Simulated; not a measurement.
CH8GeO2Si can be A, `O[SiH](O)[CH2][GeH3]`, or B, `[CH3][Ge]([OH])([OH])[SiH3]`.

Gas-phase electronic energies from the program, PBE0-D4/def2-TZVP geometries. CCSD(T)/CBS adds triple-zeta CCSD(T) − MP2 to the extrapolated MP2 energy (def2 sets, frozen cores). Functionals use def2-TZVPP. B3LYP here is the variant with VWN-RPA as its local correlation; programs differ in this. For Ge outer-core shells are correlated without core-valence functions, which leaves a few kJ/mol of doubt a bond. Scalar relativity is left out up to krypton. Each species was taken in one conformer, which may not be the lowest.

Which is lower in electronic energy at CCSD(T)/CBS, and by how much? (Best estimate.)

The calculation gave: A, by 122.7 kJ/mol.

Give E(B) − E(A) in kJ/mol with MP2/def2-TZVPP, B3LYP-D4, B2PLYP, CCSD(T)/def2-TZVPP, ωB97M-V, r2SCAN-D4, PBE0-D4. (Estimate.)

The program gave: MP2/def2-TZVPP 123.0, B3LYP-D4 115.4, B2PLYP 117.2, CCSD(T)/def2-TZVPP 117.7, ωB97M-V 126.5, r2SCAN-D4 118.2, PBE0-D4 113.5. None reverses the order clearly.

Largest T1 diagnostic: 0.012.

In def2-TZVPP, CCSD(T) changes the Hartree–Fock value by −11.1 kJ/mol (the triples alone add −2.9 kJ/mol) and MP2 changes it by −5.9 kJ/mol. From PBE to PBE0 (25 % exact exchange), in def2-TZVPP and without D4, E(B) − E(A) moves by +11.7 kJ/mol.

Wall-clock times of runs on species here (13 atoms): r2SCAN-D4/def2-TZVPP single point (2 runs), 2.3 to 2.4 s each; PBE0-D4/def2-TZVP relaxation (2 runs), 38 to 54 s each. They ran on one NVIDIA H100 GPU, with 2 threads of AMD EPYC 7R13. The hosts and some GPUs were shared, so the times are rough. The program was a development build.
